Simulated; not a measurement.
Two structures of CH6FNSn, singlet, reached by relaxing down either side of one saddle point (PBE0-D4/def2-TZVP). Energies are electronic, without zero-point energy. Program: an electronic-structure code. Basis: def2-TZVPP and def2-QZVPP. Cores are frozen in the correlated methods. Filled d shells of the heavier atoms are correlated. Core potentials replace the inner electrons of the atoms past krypton. The def2 sets are not built for correlating such inner shells, so the correlated values are less sure here. Extrapolation: Hartree–Fock as exp(−7.88 √X), correlation as X^−2.97. First:

Sn1  (-0.918, -0.539, -1.105)
F2  (0.488, -0.932, -2.377)
N3  (-0.120, -0.338, 0.714)
C4  (0.785, 0.753, 1.026)
H5  (0.169, -1.206, 1.142)
H6  (-1.929, -1.902, -1.145)
H7  (-1.525, 0.964, -1.612)
H8  (0.836, 0.907, 2.109)
H9  (0.407, 1.683, 0.593)
H10  (1.808, 0.610, 0.655)
(Å)

Second:

```xyz
10
angstrom
Sn -1.3349 0.0494 -1.0330
F 1.0182 -2.5556 -0.3277
N 0.1900 -0.1966 0.0635
C 0.7273 0.8159 0.9361
H 0.7721 -1.6333 -0.1131
H -1.8585 -1.2224 -2.0090
H -2.2207 1.5074 -1.0884
H 0.7422 0.4414 1.9670
H 0.1938 1.7752 0.9400
H 1.7706 1.0185 0.6645
```

Task: Which bonds change from the first to the second?

Result: CH₆FNSn ([CH3][NH][SnH2][F]) → CH₅NSn ([CH3][N][SnH2]) + HF; bonds formed: F2–H5; bonds broken: Sn1–F2, N3–H5.

Task: Give the saddle point's structure and its height above each. (Judge from chemistry; the value comes from the calculation.)

Result: The calculation gives: 61.72 kcal/mol above the first and 6.65 kcal/mol above the second (CCSD(T) at an estimated basis limit (MP2 extrapolated from triple and quadruple zeta, plus CCSD(T) − MP2 in triple zeta)).
```xyz
10
angstrom
Sn -1.1607 -0.2367 -0.9899
F 0.6662 -2.0606 -1.0720
N 0.1602 -0.3024 0.3937
C 0.7266 0.8206 1.0912
H 0.6893 -1.3599 -0.2140
H -2.0375 -1.5381 -1.6040
H -1.7369 1.3041 -1.5027
H 0.6272 0.6842 2.1753
H 0.2670 1.7864 0.8456
H 1.7987 0.9024 0.8766
```

T1 diagnostic: at most 0.023. The restricted Hartree–Fock reference is unstable towards an unrestricted one at one or more of these structures.

Labels in which every atom is bracketed show which atoms are joined, not bond orders.

For scale, one of the runs: CCSD(T)/def2-TZVPP, 227 basis functions, launched by `dft run in.yaml --threads 4 --pin off --events-out ev --progress --plain --max-ram 9574MiB`. Hardware: 4 CPU threads of an Arm Neoverse V2, shared host. Wall time 2.8 min; peak host memory 4.4 GiB.
